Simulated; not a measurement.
Ce, configuration [Xe] 4f1 5d1 6s2.

All-electron calculation, Dirac Kohn-Sham, PBE, spin-unpolarised, spherical densities, point nucleus; open shells are shared between the two j in proportion to 2j + 1; speed of light set to 102.777 atomic units (0.75 times the physical value, a model run). Program: a radial shooting solver on a logarithmic mesh with Libxc functionals.

Energy parts (eV):
part                      energy
total                 -248706.92
kinetic                285860.50
electron-nucleus      -623720.21
Hartree                 95073.93
exchange-correlation    -5921.14

Orbitals (lengths in bohr, moments of r in powers of bohr; r(90%) holds 90 % of the orbital's charge):
| orbital | occ. | eigenvalue (eV) | r(90%) | <r^2> | <1/r> | small-component weight |
|---|---|---|---|---|---|---|
| 1s1/2 | 2 | -42048.63 | 0.0424 | 0.0007428 | 69.46 | 8.55e-02 |
| 2s1/2 | 2 | -6903.175 | 0.155 | 0.01162 | 16.68 | 1.89e-02 |
| 2p1/2 | 2 | -6505.277 | 0.137 | 0.008371 | 16.61 | 1.89e-02 |
| 2p3/2 | 4 | -5627.420 | 0.152 | 0.01063 | 13.68 | 1.68e-02 |
| 3s1/2 | 2 | -1487.604 | 0.392 | 0.08092 | 5.865 | 5.77e-03 |
| 3p1/2 | 2 | -1322.700 | 0.385 | 0.07601 | 5.754 | 5.66e-03 |
| 3p3/2 | 4 | -1148.959 | 0.417 | 0.08976 | 5.027 | 5.08e-03 |
| 3d3/2 | 4 | -877.6432 | 0.391 | 0.07353 | 4.877 | 4.85e-03 |
| 3d5/2 | 6 | -844.1579 | 0.401 | 0.07737 | 4.716 | 4.69e-03 |
| 4s1/2 | 2 | -302.9903 | 0.880 | 0.4225 | 2.385 | 1.79e-03 |
| 4p1/2 | 2 | -242.0639 | 0.917 | 0.4509 | 2.269 | 1.66e-03 |
| 4p3/2 | 4 | -204.6767 | 0.990 | 0.5263 | 2.036 | 1.47e-03 |
| 4d3/2 | 4 | -110.6434 | 1.11 | 0.6316 | 1.808 | 1.21e-03 |
| 4d5/2 | 6 | -104.7986 | 1.14 | 0.6618 | 1.756 | 1.16e-03 |
| 4f5/2 | 0.428571 | -3.0223 | 2.08 | 1.925 | 1.159 | 5.61e-04 |
| 4f7/2 | 0.571429 | -2.5014 | 2.14 | 2.051 | 1.137 | 5.44e-04 |
| 5s1/2 | 2 | -43.9229 | 2.09 | 2.385 | 0.9255 | 4.02e-04 |
| 5p1/2 | 2 | -27.2448 | 2.39 | 3.030 | 0.8151 | 3.20e-04 |
| 5p3/2 | 4 | -21.7956 | 2.62 | 3.639 | 0.7327 | 2.70e-04 |
| 5d3/2 | 0.4 | -2.7665 | 4.84 | 10.98 | 0.4429 | 1.02e-04 |
| 5d5/2 | 0.6 | -2.4379 | 5.08 | 12.07 | 0.4230 | 9.36e-05 |
| 6s1/2 | 2 | -3.9896 | 6.13 | 19.71 | 0.3037 | 4.96e-05 |

The highest occupied level is 5d5/2 at -2.438 eV. The density falls to 0.001 e/bohr^3 at r = 5.38 bohr.

The run behind this needed 0.21 s on one thread (processor not recorded).
